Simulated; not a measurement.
Spin polarisation of the 7p5 shell in neutral tennessine. Start: [Rn] 5f14 6d10 7s2 7p(up 2.5, down 2.5); electrons of 7p are moved from spin down to spin up, other shells keep equal spins. All-electron calculation, non-relativistic Kohn-Sham, r2SCAN, spin-polarised, spherical densities, point nucleus; meta-GGA in the generalised Kohn-Sham scheme. Program: a radial shooting solver on a logarithmic mesh with Libxc functionals.

| moment (Bohr magnetons) | E - E(0) (eV) | e(7p up) (eV) | e(7p down) (eV) | 7s down minus up (eV) | 6d down minus up (eV) |
|---|---|---|---|---|---|
| 0 | 0.000 | -6.625 | -6.625 | 0.000 | 0.000 |
| 0.25 | -0.010 | -6.706 | -6.541 | 0.172 | 0.019 |
| 0.5 | -0.041 | -6.783 | -6.453 | 0.344 | 0.038 |
| 0.75 | -0.093 | -6.857 | -6.362 | 0.517 | 0.057 |
| 1 | -0.165 | -6.928 | -6.267 | 0.690 | 0.076 |

At moment 1 the spin-polarisation energy is -0.165 eV and the 7p exchange splitting 0.661 eV, that is 0.661 eV per Bohr magneton; E = -I m^2/4 would give I = 0.660 eV.

Timing: 5 timed runs behind this took 0.31 to 0.35 s of wall time each (median 0.31 s), on one thread (processor not recorded).
